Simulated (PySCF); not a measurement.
The numbers below are computed, except where a source is named.
C2H8FGeOSi

The system: C2H8FGeOSi, a small molecule (built as: Ge site whose three back bonds go to CH3, CH2SiH3, F; end group O); neutral, doublet. The structure, one conformer, was relaxed in the gas phase by PBE0-D3(BJ)/def2-SVP. No frequency run checks that it is a minimum.

SMILES: [CH3][Ge]([O])([F])[CH2][SiH3]

```csv
atom,x (Å),y (Å),z (Å)
Ge1,-0.674,-0.581,-0.190
C2,-2.551,-0.221,0.092
C3,0.629,0.784,0.238
Si4,2.429,0.280,-0.033
F5,-0.273,-1.984,0.768
O6,-0.443,-1.007,-1.909
H7,-3.154,-1.025,-0.353
H8,-2.825,0.736,-0.373
H9,-2.754,-0.179,1.171
H10,0.480,1.060,1.295
H11,0.395,1.669,-0.376
H12,3.327,1.410,0.358
H13,2.651,-0.042,-1.474
H14,2.758,-0.914,0.798
```

EPR values by unrestricted B3LYP, IGLO-III on C F O Si, def2-TZVP-core on Ge, pcH-1 on H (-core: s and p functions uncontracted, three tight s functions added).

Predict g and the largest hyperfine couplings. Where does the spin sit?

g = 2.0030, 2.0157, 2.0406. The spin sits on O6 (97 %, bonded to 1 Ge) by Mulliken populations.
| atom | isotope | isotropic (MHz) | dipolar, principal values (MHz) |
| --- | --- | --- | --- |
| O6 | 17O | -42.7 | -262.8, 131.0, 131.8 |
| C2 | 13C | 21.5 | -4.3, -4.1, 8.4 |
| C3 | 13C | 20.3 | -4.3, -4.0, 8.3 |
| Ge1 | 73Ge | 22.8 | -0.4, -0.4, 0.8 |
| F5 | 19F | -19.5 | -4.1, 1.2, 2.9 |
| H9 | 1H | 7.0 | -2.7, -1.1, 3.8 |

How do the isotropic couplings move with BHandHLYP?

O6 -42.7 to -64.5 MHz, C2 21.5 to 16.7 MHz, C3 20.3 to 16.7 MHz, Ge1 22.8 to 23.1 MHz.

Hyperfine couplings lack scalar relativity, which matters from Cu on.

Timing: of two timed runs behind this (inputs of 14 atoms), the shorter took 2.5 min of wall time and the longer 2.6 min, on one thread of Intel Xeon 6975P-C. The hosts were shared, so the times are rough.
